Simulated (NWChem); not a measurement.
|  | SMILES | formula | geometry optimised at |
|---|---|---|---|
| A | [BeH][SH] | BeH2S | PBE0/def2-SVP |
| B | [OH][Sb]([OH])[F] | SbH2O2F | PBE0/def2-SVP |
| C | CN(C)[SiH] | C2H7NSi, singlet | PBE0/def2-SVP |
| D | [GeH3][InH2] | InGeH5 | PBE0/def2-SVP |

**Question.** Rank by dipole moment, lowest first, as NWChem gives it at BLYP/def2-SVP; def2 core potentials past Kr. Flexible species stand in one conformer each, which need not be the lowest.

**Answer.** D (0.24 D), B (0.57 D), A (0.86 D), C (2.39 D)
